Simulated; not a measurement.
These are frozen-core CCSDT(Q)/6-31g // B3LYP-D3(BJ)/def2-TZVP values and carry that method's errors.

Input:
```yaml
crystal:
  periodic: [false, false, false]
  atoms:
    - { symbol: O, position_ang: [-1.029192, -0.637452, -0.323021] }
    - { symbol: C, position_ang: [0.000185, -0.000076, -0.005304] }
    - { symbol: O, position_ang: [1.049009, -0.477392, 0.483526] }
    - { symbol: H, position_ang: [-0.020002, 1.114919, -0.174564] }
basis:
  gaussian: { orbitals: "6-31g" }
correlation:
  method: ccsdt_q
total_charge: 1
magnetization:
  spin_polarized: true
  initial_magnetization: 2
```

Output:

```
WARN dft: RAYON_NUM_THREADS=2 ignored (pool sized by the plan → 2); use --threads N
Functional definition: HF
568 factors; integrals over basis functions are off by at most 9.9e-8 eV
mean field evaluation 1: about -5101.3443 eV, gradient 2.7e1 eV
mean field evaluation 2: about -5101.3671 eV, gradient 2.7e1 eV
mean field evaluation 4: about -5106.0386 eV, gradient 4.0e0 eV
mean field evaluation 8: about -5106.3577 eV, gradient 1.7e-1 eV
mean field evaluation 16: about -5104.6012 eV, gradient 1.8e1 eV
mean field evaluation 32: about -5106.2258 eV, gradient 1.5e0 eV
mean field evaluation 64: about -5104.1833 eV, gradient 1.8e-2 eV
mean field evaluation 96: about -5104.1825 eV, gradient 1.9e-1 eV
mean field evaluation 128: about -5098.4365 eV, gradient 3.4e0 eV
mean field evaluation 160: about -5104.3368 eV, gradient 1.7e-1 eV
mean field -5106.35834378 eV, -187.6552079200 hartree, gradient 1.6e-6 eV, S^2 2.028024; 7 other end points of the search recorded, 0 dependent functions left out
determinant -5106.35834378 eV, -187.6552079200 hartree, with singles and doubles -5113.96821577 eV, -187.9348655575 hartree
determinant -5104.36364991 eV, -187.5819042722 hartree, with singles and doubles -5112.93839376 eV, -187.8970202966 hartree
determinant -5104.18327974 eV, -187.5752757906 hartree, with singles and doubles -5112.61698245 eV, -187.8852086487 hartree
3 core orbitals not correlated
reference -5106.35834378 eV, -187.6552079200 hartree; 9, 7 occupied and 17, 19 virtual orbitals, 568 factors
second order -6.94060613 eV of doubles, -0.00000000 eV of singles
cycle   1  -7.06353311 eV  change   -1.2e-1 eV  update   1.1e-1
cycle   2  -7.51870972 eV  change   -4.6e-1 eV  update   5.4e-2
cycle   3  -7.84221000 eV  change   -3.2e-1 eV  update   3.4e-2
cycle   4  -7.87278215 eV  change   -3.1e-2 eV  update   1.5e-2
cycle   5  -7.87628667 eV  change   -3.5e-3 eV  update   1.0e-2
cycle   6  -7.88357931 eV  change   -7.3e-3 eV  update   4.2e-3
cycle   7  -7.89547585 eV  change   -1.2e-2 eV  update   2.6e-3
cycle   8  -7.89406928 eV  change    1.4e-3 eV  update   1.1e-3
cycle   9  -7.89430888 eV  change   -2.4e-4 eV  update   6.6e-4
cycle  10  -7.89506342 eV  change   -7.5e-4 eV  update   3.5e-4
cycle  11  -7.89511984 eV  change   -5.6e-5 eV  update   1.9e-4
cycle  12  -7.89518585 eV  change   -6.6e-5 eV  update   8.7e-5
cycle  13  -7.89514622 eV  change    4.0e-5 eV  update   5.0e-5
cycle  14  -7.89510132 eV  change    4.5e-5 eV  update   2.8e-5
cycle  15  -7.89512000 eV  change   -1.9e-5 eV  update   1.8e-5
cycle  16  -7.89514853 eV  change   -2.9e-5 eV  update   1.1e-5
cycle  17  -7.89516348 eV  change   -1.5e-5 eV  update   7.2e-6
cycle  18  -7.89517391 eV  change   -1.0e-5 eV  update   4.7e-6
cycle  19  -7.89517348 eV  change    4.4e-7 eV  update   3.1e-6
cycle  20  -7.89517076 eV  change    2.7e-6 eV  update   2.5e-6
cycle  21  -7.89517154 eV  change   -7.7e-7 eV  update   2.1e-6
cycle  22  -7.89517205 eV  change   -5.2e-7 eV  update   1.8e-6
perturbative correction -0.02768940 eV, -0.0010175668 hartree
Total energy: -5114.28120524 eV, -187.9463677083 hartree
```
